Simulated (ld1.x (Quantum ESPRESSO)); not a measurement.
**Building the RRKJ potential for Tm (Z = 69) (BLYP, scalar-relativistic).**

Tm (Z = 69), norm-conserving RRKJ (Kleinman–Bylander form), made with ld1.x (Quantum ESPRESSO) 7.5 (BLYP, scalar-relativistic). Core [Kr] 4d10 5s2, reference 4f13 5p6 5d0 6s1 6p0 (charge +1). Waves: 6s (bound): rc 2.40 bohr; 5p (bound): rc 1.45 bohr; 5d (bound, empty): rc 2.85 bohr; 4f (bound): rc 1.35 bohr. Local part: all-electron potential smoothed inside 1.25 bohr (lloc = -1). Core correction: none.

All-electron outer shells of the reference configuration (BLYP, scalar-relativistic, ld1.x):

```
shell  level (eV)  outermost node (bohr)  outermost maximum (bohr)
   4d     -178.03                   0.24                      0.50
   5s      -59.94                   0.59                      1.10
   5p      -33.44                   0.63                      1.26
   4f       -9.58                      –                      0.50
   6s       -9.23                   1.48                      3.09
   5d       -6.55                   0.72                      2.00
   6p       -5.51                   1.81                      4.07
```

Question: Does this generation succeed?

Answer: No. ld1.x (Quantum ESPRESSO) 7.5 stopped with "compute_chi: n is too large": the Bessel-function wave could not be built (negative determinant in compute_phi), and the routine for χ then failed on it.

Run time: the calculation behind this lasted 0.21 s of wall time on one thread (processor not recorded).
